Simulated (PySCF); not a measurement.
Spinor energies of Cm⁷⁴⁺ (curium, charge +74)

Start: [Ar] 3d4; 3d3/2 filled at m_j = -3/2, -1/2, +1/2, +3/2. Calculated with PySCF 2.14 in an even-tempered Gaussian basis (15 s from 28 bohr⁻², ratio 2.8; 13 p from 37 bohr⁻², ratio 2.8; 8 d from 37 bohr⁻², ratio 2.8; 3 f from 120 bohr⁻², ratio 3): generalised Hartree-Fock with the X2C-1e Hamiltonian and a Gaussian nucleus; one run each with spin-orbit coupling (SO) switched off, then screened by Boettger's factors.

```csv
spinor shell,electrons,"ε, spin-free (eV)","ε, screened SO (eV)",weight of nominal j (screened SO),"rms radius, screened SO (bohr)"
1s1/2,2,-135098.4,-134980.2,1.000,0.0143
2s1/2,2,-30564.6,-30519.2,1.000,0.0576
2p1/2,2,-26144.9,-29711.9,1.000,0.0481
2p3/2,4,-26144.9,-24893.7,1.000,0.0578
3s1/2,2,-11651.9,-11637.1,1.000,0.143
3p1/2,2,-10380.9,-11324.5,1.000,0.135
3d3/2,4,-9509.6,-9638.2,1.000,0.130
```

Problem. Where does 3p3/2 lie, and what is the 3p spin-orbit splitting (screened SO)?

Solution. At -10037.2 eV, 1287.3 eV above 3p1/2.

```csv
quantity,spin-free,screened SO
E (hartree),-24954.18353,-25084.32139
M_J,0,0
⟨J²⟩,4.000,0.000
⟨L²⟩,6.000,2.598
⟨S²⟩,6.000,2.598
```

Breit and QED terms are absent; they matter most for the inner s and p1/2 levels.

Densities and radii are taken from the X2C orbitals without a picture-change correction, which distorts them close to the nucleus.

Without spin-orbit coupling the j labels of p, d and f shells carry no meaning; the spin-free column gives the mean over the occupied spinors of each nl shell, and its ⟨J²⟩ belongs to a mixture of degenerate components.

Of two timed runs behind this, the shorter took 5.4 s of wall time and the longer 12 s, on one thread of Arm Neoverse V1. The hosts were shared with other jobs, which can slow a run. Work shared with other runs, such as the integrals, isn't counted.
